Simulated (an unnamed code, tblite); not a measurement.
Series CuX(py): vertical triplet (eV) at several levels, gas phase, relaxed structures; the unnamed code, xTB through tblite. xTB has no spin-polarisation term. Names give formal oxidation states. The structures are stationary points that may keep the symmetry of their start. Remarks come from the PBE and PBE0 runs and from stability tests at other levels; not every state was tested. HOMO above LUMO (over both spins in singlets and doublets, within one spin in higher multiplets; at PBE or PBE0), or a gap under 0.15 eV within one spin, warns that the state may not be the lowest or that an electron is smeared out.

```
                 species    state            geometry  GFN1-xTB  GFN2-xTB  PBE-D4/def2-TZVP  r2SCAN-D4/def2-TZVP  PBE0-D4/def2-TZVP                                                                                remarks
  Cu(py)(NH2) (C5H7CuN2)  singlet   B3LYP-D4/def2-SVP      2.42      2.20              2.73                 2.66               2.78  restricted SCF unstable in HF, gap within one spin near zero at PBE or PBE0 (triplet)
 Cu(py)(NCS) (C6H5CuN2S)  singlet  r2SCAN-D4/def2-SVP      2.60      2.56              3.00                 3.01               3.34  restricted SCF unstable in HF, gap within one spin near zero at PBE or PBE0 (triplet)
 Cu(py)(CF3) (C6H5CuF3N)  singlet     PBE-D4/def2-SVP      2.97      2.72              3.34                 3.30               3.50  restricted SCF unstable in HF, gap within one spin near zero at PBE or PBE0 (triplet)
Cu(py)(OtBu) (C9H14CuNO)  singlet     PBE-D4/def2-SVP      2.46      2.28              2.69                 2.63               2.80                                                          restricted SCF unstable in HF
```

Over the 4 species that have every level, the mean is 2.61 at GFN1-xTB, 2.44 at GFN2-xTB, 2.94 at PBE-D4/def2-TZVP, 2.90 at r2SCAN-D4/def2-TZVP, 3.10 at PBE0-D4/def2-TZVP.

Timing: B3LYP-D4/def2-SVP relaxation in the unnamed code (15 atoms), 73 s on 2 threads. The hosts and some GPUs were shared, and the unnamed code was a development build.
